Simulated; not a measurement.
Several starts with the same atoms were relaxed. [CH2]+. Multiplicity 2 throughout.

Level of theory: frozen-core CCSD(T)/def2-TZVP, unrestricted as run.

```json
[
 {"": "A", "start": "bent 90", "first stationary point": "minimum", "final structure": "same bonds, bent, 141°", "point group": "C2v", "ΔE (kcal/mol)": "0.0"},
 {"": "B", "start": "linear", "first stationary point": "first-order saddle (D∞h; linear; against the end: sorted bond angles differing by up to 40°)", "final structure": "same bonds, bent, 140°", "point group": "C2v", "ΔE (kcal/mol)": "0.0"},
 {"": "C", "start": "bent 150", "first stationary point": "minimum", "final structure": "same bonds, bent, 141°", "point group": "C2v", "ΔE (kcal/mol)": "0.0"},
 {"": "D", "start": "bent 120", "first stationary point": "minimum", "final structure": "same bonds, bent, 140°", "point group": "C2v", "ΔE (kcal/mol)": "0.0"}
]
```

A symmetric start tends to keep its symmetry and may stop on a saddle point; such points were followed down their imaginary modes. ΔE is the electronic energy of the final structure above the lowest one found. Bonds are judged by distance (1.2 times the sum of covalent radii, 1.32 for bridging hydrogen, 1.5 where pieces are held stiffly; atoms across a flat four-ring of two O, N, S or halogen bridges, and doubly bridged s-block atoms, are not joined). These are local relaxations, not a global search.
B: Runs at its linear first point give bends that are not degenerate, as for one component of a Π or Δ state.
